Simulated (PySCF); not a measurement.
Zero-point energy (kcal/mol) of eight silicon and germanium compounds: PBE-D3(BJ) beside B3LYP-D3(BJ), computed with PySCF for isolated molecules in the bases named; differences from unrounded values. The eight are the first of their class met in an unordered collection, after screening for sound electronic states; none was chosen by its value. Each level has its own optimised geometry.

```
molecule                                                     basis  B3LYP-D3(BJ)  PBE-D3(BJ)  difference
-------------------------------------------------------  ---------  ------------  ----------  ----------
silylphosphine (H₅PSi), SMILES [SiH3]P                   def2-TZVP         26.38       25.52       -0.86
C2H4N2OSi, SMILES O[SiH]1N=CC=N1                          def2-SVP         41.07           …           …
CH₆ClFSi₂, SMILES C[Si@@](F)([SiH3])Cl                    def2-SVP         41.76           …           …
CH₈ClNSi₂, SMILES C[SiH2]N[SiH2]Cl                        def2-SVP         56.32       54.71       -1.61
C₃H₈OSi₂, SMILES [Si@H]1(C=C[SiH2]1)OC                    def2-SVP         62.86       60.97       -1.89
Si(F)(Br)(OH)(OMe) (CH4BrFO2Si), SMILES CO[Si](O)(F)Br    def2-SVP         38.50           …           …
C3H8FNSi, SMILES F[C@H]([SiH3])/C=N/C                     def2-SVP         65.02       63.03       -1.99
Ge(OH)3(OMe) (CH₆GeO₄), SMILES [OH][Ge]([OH])([O]C)[OH]   def2-SVP         52.09       50.60       -1.49
```

Q: Some entries are withheld; supply them. (Estimate from the structure and the level; the computed values follow.)

A: 
- CH₆ClFSi₂, SMILES C[Si@@](F)([SiH3])Cl, PBE-D3(BJ): 40.59
- CH₆ClFSi₂, SMILES C[Si@@](F)([SiH3])Cl, difference: -1.17
- Si(F)(Br)(OH)(OMe) (CH4BrFO2Si), SMILES CO[Si](O)(F)Br, PBE-D3(BJ): 37.42
- Si(F)(Br)(OH)(OMe) (CH4BrFO2Si), SMILES CO[Si](O)(F)Br, difference: -1.08
- C2H4N2OSi, SMILES O[SiH]1N=CC=N1, PBE-D3(BJ): 39.77
- C2H4N2OSi, SMILES O[SiH]1N=CC=N1, difference: -1.30

PBE-D3(BJ) lies below B3LYP-D3(BJ) in 8 and above it in 0 of the eight; the mean signed difference is -1.42 and the largest -1.99 kcal/mol.
